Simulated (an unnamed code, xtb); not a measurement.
Redistribution: C2H5F + CH3I → C2H5I + CH3F

Species: C2H5F `CCF`, singlet; CH3I (methyl iodide) `CI`, singlet; C2H5I (iodoethane) `CCI`, singlet; CH3F (fluoromethane) `CF`, singlet. The partners trade F for I; both sit on C, so the bond types are kept.

Shapes, held fixed at every level: PBE0-D4/def2-TZVP. Programs: unnamed code, xtb 6.7.1. The zero-point and thermal change to 298 K, harmonic and unscaled (PBE0-D4/def2-TZVP), is +1.0 kJ/mol.

(1) Estimate the reaction enthalpy at 298 K.

Answers

(1) From tabulated heats of formation (Active Thermochemical Tables), ΔH(298 K) = +13.9 kJ/mol. Nearest: B2PLYP/def2-TZVPP (+0.3); farthest: GFN2-xTB (-8.6). 8 of 8 levels lie within 10 kJ/mol. For atoms past krypton def2 sets carry core potentials with scalar relativity. Correlated rows may include outer-core shells of I, which these sets cover unevenly. Core time is wall time times threads, on shared x86 and Arm servers, and rough.

| level | kind | ΔH (kJ/mol) | computed − measured | core time (all species) |
| --- | --- | --- | --- | --- |
| GFN2-xTB | semi-empirical | +5.3 | -8.6 | – |
| SPW92/def2-TZVPP | LDA | +15.2 | +1.3 | 7.1 s |
| PBE-D4/def2-TZVPP | GGA | +13.2 | -0.7 | 13 s |
| BHLYP-D4/def2-TZVPP | global hybrid | +13.6 | -0.4 | 17 s |
| r2SCAN0-D4/def2-TZVPP | global hybrid | +14.8 | +0.9 | 26 s |
| wB97X-V/def2-TZVPP | range-separated hybrid | +15.5 | +1.5 | 47 s |
| B2PLYP/def2-TZVPP | double hybrid | +14.2 | +0.3 | 25 s |
| CCSD(T)/def2-TZVPP | coupled cluster or CI | +12.1 | -1.8 | 3.7 min |

Time and hardware: 45 timed runs behind this, on 1 to 4 threads of various AMD EPYC, Arm Neoverse and Intel Xeon processors (where recorded). For example: PBE0-D4/def2-TZVP vibrational analysis in the unnamed code (4 runs, 5 to 8 atoms), 7.5 to 51 s each on 2 to 4 threads. The times give a sense of scale, and aren't a controlled comparison. Some hosts were shared with other jobs. The unnamed code was a development build.
